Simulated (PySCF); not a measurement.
Molecule: 3,5-Difluoropyridine, C5H3F2N.

Atoms are numbered as in `[F:1][c:2]1[cH:3][n:4][cH:5][c:6]([F:7])[cH:8]1` (H(Xn): hydrogen on atom n).

Spin–spin couplings on one PBE0-D3(BJ)/def2-SVP geometry, PySCF 2.14, gas phase, non-relativistic, equivalent pairs averaged (spin–dipole term only in couplings to heteroatoms); isotopes $^{19}$F, $^{13}$C, $^{1}$H, $^{15}$N; basis pcJ-1.

Problem. How do the couplings (Hz) change with the functional? Times are CPU seconds on shared hosts with different chips, so compare them loosely.

Solution. 
```
functional  functions  $^{1}J$(F1,C2)  $^{1}J$(C3,H(C3))  $^{1}J$(C8,H(C8))  $^{1}J$(C2,C8)  $^{1}J$(C2,C3)  $^{1}J$(C3,N4)  $^{2}J$(N4,H(C3))  core-s
       LDA        246          -355.0              152.6              134.9            55.4            52.5             4.6              -11.1      33
       PBE        246          -368.5              179.4              159.2            66.0            62.9             2.5              -12.6      54
       KT2        246          -376.6              194.7              169.9            54.2            49.9             7.6              -14.8      56
     B3LYP        246          -333.8              194.9              173.9            74.4            71.9            -1.2              -12.6      36
      PBE0        246          -330.6              185.3              164.9            72.5            70.1            -1.0              -11.7      76
     B97-2        246          -321.4              177.6              157.7            70.6            68.2            -1.0              -11.5      74
 BHandHLYP        246          -292.6              209.1              187.4            87.5            85.7            -8.3              -11.2      38
 CAM-B3LYP        246          -316.8              192.5              171.5            74.4            72.3            -2.3              -12.2      48
``` Left out for a near triplet instability: HF/pcJ-1.
